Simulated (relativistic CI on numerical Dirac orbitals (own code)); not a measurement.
# Bk XXVI: q coefficients and field-shift factors

These numbers are calculated, not measured: Dirac-Coulomb-Breit CI, orbitals from a KLI potential per configuration, derivatives by finite differences, unscaled Slater integrals, QED left out (own radial code, finite nucleus).

Configurations in the expansion (outside the closed core [Kr] 4d10 4f14 5s2): 5p6 5d4, 5p6 5d3 5f, 5p5 5d5, 5p6 5d2 5f2, 5p6 5d2 6s2. Levels of other configurations are missing.

With x = (α/α₀)² − 1 an excitation energy changes as ω = ω₀ + qx; K = 2q/ω₀ is the relative enhancement. Terms are leading LS components, so labels can repeat. The field-shift factor is F = δν/δ⟨r²⟩ for the transition from the lowest level.

Lowest level 5p6 5d4 3P_0.

| Level | ω₀ (cm⁻¹) | q (cm⁻¹) | F (GHz/fm²) |
| --- | --- | --- | --- |
| 5p6 5d4 5D_1 | 102059 | 121800 | 17 |
| 5p6 5d4 3F_4 | 131212 | 121400 | 18 |
| 5p6 5d4 5D_2 | 132897 | 129600 | 19 |
| 5p6 5d4 3F_3 | 140821 | 126900 | 19 |
| 5p6 5d4 5D_0 | 223182 | 241700 | 34.5 |
| 5p6 5d4 5D_2 | 226026 | 234900 | 33.9 |
| 5p6 5d4 3H_4 | 232141 | 243700 | 35 |
| 5p6 5d4 5D_3 | 234518 | 242500 | 35 |
| 5p6 5d4 3H_5 | 246440 | 241400 | 35.3 |
| 5p6 5d4 3P_1 | 251660 | 245300 | 35.9 |
| 5p6 5d4 1I_6 | 255068 | 241900 | 35.6 |
| 5p6 5d4 3F_3 | 261184 | 239500 | 35.6 |
| 5p6 5d4 3G_4 | 263675 | 243300 | 36.2 |

At this charge energies of transitions that change n are usually good to better than 1 %, and those within a shell (Δn = 0) to a few per cent. Terms inside the open d or f shell come out 10 to 20 % too wide with unscaled integrals.

**Question.** Which transition from the lowest level has the largest |K|?

**Answer.** 5p6 5d4 5D_1 at 102059 cm⁻¹, K = 2.39.
